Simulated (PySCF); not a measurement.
Structure problem from calculated spectra and properties.

Formula: C6H6N2S.

* 13C NMR: chemical shifts (computed TMS as zero) by class: 211.1 (1 C), 158.6 (2 C), 152.4 (1 C), 125.9 (2 C) ppm [GIAO B97-2/pcSseg-2]
* Dipole: 3.83 D [B97-2/pcSseg-2]
* Rotational structure: rotational constants A, B, C: 3.217, 0.936, 0.755 GHz [PBE0-D3(BJ)/def2-TZVP]
* NMR, other nuclei: isotropic shieldings of nuclei other than C and H, by class: -103 (1 N), 121 (1 N), 132 (1 S) ppm [GIAO B97-2/pcSseg-2]
* 1H NMR: chemical shifts (computed TMS as zero) by class: 8.99 (2 H), 7.78 (2 H), 7.05 (1 H), 6.73 (1 H) ppm [GIAO B97-2/pcSseg-2]

Gas-phase values; electronic properties from PySCF, density fitting. Levels stand in brackets. The structure is a single PBE0-D3(BJ)/def2-TZVP conformer in the gas phase; no vibrational or solvent corrections. NMR values are class means; diastereotopic atoms form classes of their own.

Q: Give a SMILES that accounts for the data.

A: Numbering: `[NH2:1][C:2](=[S:3])[c:4]1[cH:5][cH:6][n:7][cH:8][cH:9]1`. Its formula, C6H6N2S, gives 5 degrees of unsaturation: 1 ring and 4 π bonds in the structure found (Kekulé form). 6 carbons fall into 4 classes; from least to most shielded: thiocarbonyl carbon [C2] (211.1 ppm), aromatic CH next to a ring nitrogen [C6/C8] (158.6 ppm, 2 C), substituted aromatic carbon [C4] (152.4 ppm), aromatic CH carbon [C5/C9] (125.9 ppm, 2 C, up to 10.9 ppm apart in this geometry). Hydrogen classes from least to most shielded: 2 H on 2 like atoms (aromatic CH next to a ring nitrogen), C6/C8 (8.99 ppm), 2 H on 2 aromatic CH carbons, C5/C9 (7.78 ppm, a mean of values up to 1.0 ppm apart in this geometry), 1 H on a nitrogen bound to a thiocarbonyl carbon, N1 (7.05 ppm), 1 H on a nitrogen bound to a thiocarbonyl carbon, N1 (6.73 ppm). The other shieldings belong to: -103 ppm, pyridine-type nitrogen [N7]; 121 ppm, nitrogen bound to a thiocarbonyl carbon [N1]; 132 ppm, thiocarbonyl sulfur [S3]. The optimised geometry has point group C1 and is an asymmetric top. Structure: `NC(=S)c1ccncc1`. Computed isomers that give other values at the same levels: `NC(=S)c1cccnc1` (13C chemical shifts (computed TMS as zero) by class: 209.5 (1 C), 160.9 (1 C), 150.5 (1 C), 147.1 (1 C), 140.4 (1 C), 128.7 (1 C) ppm). The assignments are read from this structure; whether some other isomer fits the data as well wasn't checked.

Shape of the structure used: `[NH2:1][C:2](=[S:3])[c:4]1[cH:5][cH:6][n:7][cH:8][cH:9]1`: N1–C2–C4–C5 -147°, H–N1–C2–S3 -2°, H–N1–C2–S3 -170°.

Wall-clock times with 15 atoms in the input: B97-2/pcSseg-2 NMR shielding (2 runs), 2.5 to 2.6 min each; PBE0-D3(BJ)/def2-TZVP geometry optimisation, 15 min. They ran on 2 threads of AMD EPYC or Intel Xeon at 2.5 GHz. This isn't a like-for-like benchmark. The hosts were shared with other jobs, which can slow a run.
